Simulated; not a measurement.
Reactions of `[F][GeH2][GeH3]`.

Calculated with an electronic-structure code (gas phase, PBE0-D4/def2-TZVP geometries, no zero-point term in ΔE). CCSD(T)/CBS is the MP2 limit (def2-TZVPP, def2-QZVPP) plus CCSD(T) − MP2 in def2-TZVPP, frozen cores. This one scheme is used for every species. Functionals use def2-TZVPP. For Br, Ge outer-core shells are correlated without core-valence functions, which leaves a few kJ/mol of doubt a bond. Scalar relativity is left out up to krypton. One conformer a species, not always the lowest.

| reaction | CCSD(T)/CBS(def2) (kJ/mol) |
| --- | --- |
| `[F][GeH2][GeH3]` + `[SiH3][GeH2][SiH3]` → `[SiH3][GeH2][GeH2][GeH3]` + `F[SiH3]` | -104 |
| `[F][GeH2][GeH3]` + `[GeH3][SiH2][SiH2][SiH2][GeH3]` → `[GeH3][SiH2][SiH2][SiH2][GeH2][GeH3]` + `[F][GeH3]` | -13 |
| `[F][GeH2][GeH3]` + HCl → `[Cl][GeH2][GeH3]` + H–F | -25 |
| `[F][GeH2][GeH3]` + `C=C(C)F` → `C=[C](C)[GeH2][F]` + `[F][GeH3]` | -80 |
| `[F][GeH2][GeH3]` + `O[SiH](F)F` → `F[SiH](F)[O][GeH3]` + `[F][GeH3]` | ? |
| `[F][GeH2][GeH3]` + `[F][Al]([F])[Br]` → `[F][GeH]([F])[GeH3]` + `[F][AlH][Br]` | 105 |
| `[F][GeH2][GeH3]` + `[SiH3][GeH2][SiH2][GeH2][GeH3]` → `[GeH3][GeH2][GeH2][GeH3]` + `F[SiH2][GeH2][SiH3]` | ? |
| `[F][GeH2][GeH3]` + `CF` → `F[CH2][GeH2][GeH3]` + H–F | 73 |
| `[F][GeH2][GeH3]` + `[GeH3][GeH3]` → `[GeH3][GeH2][GeH2][GeH3]` + H–F | ? |
| `[F][GeH2][GeH3]` → GeH₄ + `[F][GeH]` | 141 |

Q: Fill in the missing values. (An estimate is asked.)

A: The calculation gave: `[F][GeH2][GeH3]` + `O[SiH](F)F` → `F[SiH](F)[O][GeH3]` + `[F][GeH3]`: -11.1 kJ/mol; `[F][GeH2][GeH3]` + `[SiH3][GeH2][SiH2][GeH2][GeH3]` → `[GeH3][GeH2][GeH2][GeH3]` + `F[SiH2][GeH2][SiH3]`: -84.6 kJ/mol; `[F][GeH2][GeH3]` + `[GeH3][GeH3]` → `[GeH3][GeH2][GeH2][GeH3]` + H–F: -2.4 kJ/mol.

Largest T1 diagnostic: 0.014, for `[F][GeH]`.

Wall times of runs on species here (2 to 20 atoms): PBE0-D4/def2-TZVPP single point (25 runs), 0.15 to 12 s each on 2 to 4 threads, plus one NVIDIA H100 GPU for 5 of the runs; PBE0-D4/def2-TZVP vibrational analysis (19 runs), 1.2 s to 3.6 min each on 2 to 4 threads, plus one NVIDIA H100 GPU for 3 of the runs. They ran on various AMD EPYC, Arm Neoverse and Intel Xeon processors (where recorded). Some hosts and some GPUs were shared, and the program was a development build.
